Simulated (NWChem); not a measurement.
# CH₅BCl₂O; SMILES of its parts CO.ClBCl

```xyz
10

B      0.0337    -0.1764    -0.4799
H     -0.2051     0.0264    -1.6497
Cl     1.7252     0.2553     0.0087
Cl    -0.5972    -1.7826     0.1257
C     -1.0408     2.1970    -0.1197
O     -0.9140     0.8523     0.3500
H     -1.5135     2.2208    -1.1120
H     -0.0190     2.5887    -0.1806
H     -1.6204     2.7729     0.6126
H     -1.7614     0.4007     0.4935
```
Atoms are numbered in this order, from 1.

Program: NWChem. Pople sets run with spherical d functions. The geometry was optimised at PBE0/def2-SVP.

| atom | ESP charge (e) | Mulliken charge (e) |
|---|---|---|
| B1 | 0.569 | 0.40 |
| H2 | -0.184 | -0.04 |
| Cl3 | -0.338 | -0.27 |
| Cl4 | -0.369 | -0.31 |
| C5 | 0.179 | -0.21 |
| O6 | -0.413 | -0.75 |
| H7 | 0.034 | 0.21 |
| H8 | 0.070 | 0.25 |
| H9 | 0.038 | 0.21 |
| H10 | 0.414 | 0.52 |

Task: Find the dipole moment that each set of point charges gives, and compare with the Hartree-Fock/6-31G* density's own.

Result: 
1. μ = Σ q r × 4.8032 D/(e Å). ESP charges give (-4.60, 4.97, -0.04) D, of length 6.78 D.
2. Mulliken charges give (-4.46, 5.79, -1.42) D, of length 7.4 D.
3. The density's dipole is 6.74 D: the ESP set is off by 0.04 D in length and the Mulliken set by 0.7 D. ESP charges are fitted to the potential outside the molecule; Mulliken charges are a partition of the basis functions.
